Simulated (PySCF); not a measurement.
Geometry:
| atom | x (Å) | y (Å) | z (Å) |
| --- | --- | --- | --- |
| Ru1 | -0.001 | 0.001 | 0.004 |
| C2 | -0.038 | -0.008 | 2.219 |
| H3 | -0.526 | 0.897 | 2.606 |
| H4 | 0.980 | -0.048 | 2.629 |
| H5 | -0.592 | -0.879 | 2.597 |
| C6 | 0.033 | 0.008 | -2.211 |
| H7 | 0.579 | 0.883 | -2.591 |
| H8 | -0.985 | 0.038 | -2.622 |
| H9 | 0.528 | -0.895 | -2.597 |
| C10 | 1.929 | -0.016 | -0.008 |
| O11 | 3.068 | -0.027 | -0.019 |
| C12 | -1.932 | 0.017 | -0.007 |
| O13 | -3.070 | 0.025 | -0.020 |
| C14 | 0.017 | 1.932 | 0.017 |
| O15 | 0.026 | 3.070 | 0.030 |
| C16 | -0.018 | -1.930 | 0.012 |
| O17 | -0.026 | -3.068 | 0.022 |

Geometry: PBE0-D3(BJ)/def2-SVP; GIAO shifts from PySCF, gas phase, scalar relativity only through the core potential, averaged over equivalent atoms.

At PBE0/pcSseg-1 (def2-TZVP on Ru) (240 basis functions, 88 s wall time on 1 thread of an Arm Neoverse V2, shared host):
```
            atoms  δ (ppm)
  C10/C12/C14/C16    223.3
            C2/C6    -25.7
H3/H4/H5/H7/H8/H9    -0.27
  O11/O13/O15/O17    427.8
```

Referencing at the same level of theory: TMS for 13C (184.41 ppm) and 1H (31.27 ppm); 17O (334.56 ppm) against H2O.

Question: Predict the values at wB97X-D/pcSseg-1 (def2-TZVP on Ru) on the same geometry.

Answer: 
```tsv
atoms	δ at wB97X-D/pcSseg-1 (def2-TZVP on Ru)	change
C10/C12/C14/C16	224.9	+1.6
C2/C6	-29.0	-3.3
H3/H4/H5/H7/H8/H9	-0.41	-0.14
O11/O13/O15/O17	428.6	+0.8
```

Shifts are taken against calculated references (same method and geometry level): 13C (σref 184.54), 1H (σref 31.38) vs TMS; 17O (σref 333.19) vs H2O.

The largest change is at C2/C6 (carbon bonded to Ru, 3 H). Cost: 240 basis functions, 80 s wall time on 1 thread of an Arm Neoverse V2, shared host.

Ru is described by an effective core potential, so it has no shielding of its own here; spin–orbit effects on the atoms bonded to it, which can be large, are absent, and the values of these neighbours are rough. Unscaled 17O shifts of doubly bonded oxygen tend to come out too high, by tens of ppm or more. Experimental scales use liquid or dissolved standards, which lie at an offset from isolated H2O (liquid H2O: subtract about 36 ppm).
